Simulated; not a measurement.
Te43+, configuration [He] 2p5 3p2 (not the ground configuration). All-electron calculation, non-relativistic Kohn-Sham, exchange-only B88, spin-unpolarised, spherical densities, point nucleus; relativity is left out, which matters for an element this heavy. Program: a radial shooting solver on a logarithmic mesh with Libxc functionals.

Radial electron density D(r) = 4 pi r^2 rho(r):

```
   r/bohr * D(r) (the largest magnitude, 60.1, reaches the edge; | marks zero)
 0.001663 | *
 0.002064 |  *
 0.002562 |    *
 0.003179 |      *
 0.003946 |         *
 0.004897 |              *
 0.006078 |                   *
 0.007543 |                         *
 0.009362 |                                 *
  0.01162 |                                         *
  0.01442 |                                               *
   0.0179 |                                                    *
  0.02221 |                                                      *
  0.02757 |                                                    *
  0.03421 |                                                 *
  0.04246 |                                              *
   0.0527 |                                             *
  0.06541 |                                               *
  0.08118 |                                              *
   0.1007 |                                       *
    0.125 |                            *
   0.1552 |                *
   0.1926 |           *
    0.239 |         *
   0.2967 |       *
   0.3682 |   *
    0.457 |*
   0.5672 *
   0.7039 *
   0.8736 *
```

D(r) has 2 maxima, at r = 0.0222, 0.0709 bohr, and minima at 0.0490 bohr, inside which lie 2.29 electrons.

The calculation behind this took 0.05 s on one thread (processor not recorded).
